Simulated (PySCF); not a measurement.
## Spinor energies of Fr⁶¹⁺ (francium, charge +61)

Start: [Ar] 3d8; 3d3/2 filled at m_j = -3/2, -1/2, +1/2, +3/2; 3d5/2 filled at m_j = -1/2, +1/2, +3/2, +5/2. Calculated with PySCF 2.14 in an even-tempered Gaussian basis (15 s from 19 bohr⁻², ratio 2.8; 13 p from 25 bohr⁻², ratio 2.8; 8 d from 25 bohr⁻², ratio 2.8; 3 f from 89 bohr⁻², ratio 3): generalised Hartree-Fock with the X2C-1e Hamiltonian and a Gaussian nucleus; one run each with spin-orbit coupling (SO) switched off, then screened by Boettger's factors.

```tsv
spinor shell	electrons	ε, spin-free (eV)	ε, screened SO (eV)	weight of nominal j (screened SO)	rms radius, screened SO (bohr)
1s1/2	2	-105753.8	-105697.4	1.000	0.0166
2s1/2	2	-22689.3	-22670.4	1.000	0.0670
2p1/2	2	-19828.1	-21972.2	1.000	0.0563
3s1/2	2	-8315.0	-8309.4	1.000	0.167
3p1/2	2	-7481.2	-8013.7	1.000	0.159
3p3/2	4	-7481.2	-7277.5	1.000	0.175
3d3/2	4	-6756.3	-6844.6	0.998	0.150
3d5/2	4	-6756.3	-6692.3	0.999	0.154
```

(1) Where does 2p3/2 lie, and what is the 2p spin-orbit splitting (screened SO)?

| quantity | spin-free | screened SO |
| --- | --- | --- |
| E (hartree) | -20835.56840 | -20894.42739 |
| M_J | 4 | 4 |
| ⟨J²⟩ | 20.000 | 20.000 |
| ⟨L²⟩ | 12.000 | 13.385 |
| ⟨S²⟩ | 2.000 | 1.813 |

Each row is a mean over spinors that exchange with the open shell spreads, by up to 46.033 eV (3p3/2).

Breit and QED terms are absent; they matter most for the inner s and p1/2 levels.

Densities and radii are taken from the X2C orbitals without a picture-change correction, which distorts them close to the nucleus.

Without spin-orbit coupling the j labels of p, d and f shells carry no meaning; the spin-free column gives the mean over the occupied spinors of each nl shell.

Answers

(1) At -19029.3 eV, 2942.9 eV above 2p1/2.

Timing: of two timed runs behind this, the shorter took 3.5 s of wall time and the longer 7.4 s, on one thread of Intel Xeon 6975P-C. The hosts were shared with other jobs, which can slow a run. Work shared with other runs, such as the integrals, isn't counted.
